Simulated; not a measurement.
Computed with an electronic-structure code on PBE0-D4/def2-TZVP structures; ΔE is electronic, products minus reactants. CCSD(T)/CBS adds triple-zeta CCSD(T) − MP2 to the extrapolated MP2 energy (def2 sets, frozen cores). Functionals use def2-TZVPP. B3LYP here is the variant with VWN-RPA as its local correlation; programs differ in this. def2 core potentials past Kr. For Sn outer-core shells are correlated without core-valence functions, which leaves a few kJ/mol of doubt a bond. One conformer a species, not always the lowest.

`C[NH][SnH2][OH]` + `CB(Cl)Cl` → `[OH][SnH2][Cl]` + `CNB(C)Cl`  (redistribution)

`C[NH][SnH2][OH]`:

Cartesian coordinates in Å:
```
C 0.504 1.534 -0.469
N 0.964 0.204 -0.117
Sn -0.298 -1.363 -0.125
O -1.856 -1.063 1.053
H -0.093 2.031 0.307
H 1.354 2.182 -0.706
H -0.115 1.484 -1.369
H 1.608 0.219 0.661
H 0.585 -2.712 0.435
H -1.019 -1.463 -1.658
H -1.634 -1.051 1.987
```

`CB(Cl)Cl`:

Cartesian coordinates in Å:
```
C -0.454 -0.020 0.606
B 0.513 0.003 -0.607
Cl 0.643 -1.367 -1.690
Cl 1.474 1.420 -0.974
H -1.427 0.356 0.264
H -0.622 -1.029 0.987
H -0.127 0.636 1.413
```

`[OH][SnH2][Cl]`:

Z-matrix (Å, degrees):
```
Sn
Cl 1 2.330
O 1 1.952 2 106.7
H 1 1.693 2 109.1 3 113.1
H 1 1.702 2 106.1 3 -118.2
H 3 0.960 1 113.6 2 -53.4
```

`CNB(C)Cl`:

```xyz
12

C     0.609    1.361    1.299
N     0.333    0.614    0.096
B    -0.328   -0.599   -0.058
C    -0.543   -1.275   -1.454
Cl   -0.961   -1.428    1.393
H     1.685    1.496    1.444
H     0.141    2.349    1.270
H     0.214    0.821    2.158
H     0.674    1.049   -0.747
H    -0.120   -0.699   -2.281
H    -1.610   -1.417   -1.650
H    -0.095   -2.272   -1.470
```

```tsv
level	ΔE (kcal/mol)	difference from CCSD(T)/CBS
PBE-D4	-35.2	0.3
r2SCAN-D4	-36.4	-0.9
PBE0-D4	-36.7	-1.2
B3LYP-D4	-36.9	-1.4
ωB97X-V	-36.0	-0.5
ωB97M-V	-36.4	-0.9
B2PLYP	-36.0	-0.5
PBE	-35.3	0.2
r2SCAN	-36.4	-0.9
PBE0	-36.8	-1.3
B3LYP	-37.1	-1.6
HF/def2-TZVPP	-39.5	-4.0
MP2/def2-TZVPP	-34.1	1.4
SCS-MP2/def2-TZVPP	-34.4	1.1
CCSD/def2-TZVPP	-35.3	0.2
CCSD(T)/def2-TZVPP	-34.6	0.9
HF/def2-QZVPP	-39.7	-4.2
MP2/def2-QZVPP	-34.7	0.8
SCS-MP2/def2-QZVPP	-35.1	0.4
HF/CBS(def2)	-39.7	-4.2
MP2/CBS(def2)	-35.0	0.5
CCSD/CBS(def2)	-36.2	-0.7
CCSD(T)/CBS	-35.5	0
```

Largest T1 diagnostic among the species: 0.013.

From PBE to PBE0 (25 % exact exchange), in def2-TZVPP and without D4, ΔE moves by −1.5 kcal/mol. In def2-TZVPP, CCSD(T) changes the Hartree–Fock value by +4.9 kcal/mol (the triples alone add +0.8 kcal/mol) and MP2 changes it by +5.4 kcal/mol.

CCSD(T)/CBS has its own doubt, a few kJ/mol and more with outer-core shells, so smaller differences from it don't rank the levels.

Wall-clock times of runs on species here (6 to 12 atoms): PBE-D4/def2-TZVPP single point (4 runs), 1.4 to 2.4 s each; B3LYP-D4/def2-TZVPP single point (4 runs), 2.6 to 4.2 s each; B97M-V/def2-TZVPP single point (3 runs), 5.5 to 9 s each; wB97M-V/def2-TZVPP single point (4 runs), 6.5 to 11 s each; PBE0-D4/def2-TZVP relaxation (4 runs), 21 to 51 s each; CCSD(T)/def2-TZVPP single point (4 runs), 28 s to 3 min each. They ran on 2 to 4 threads of Arm Neoverse V1 or Arm Neoverse V2 (where recorded). Some hosts were shared, so the times are rough. The program was a development build.
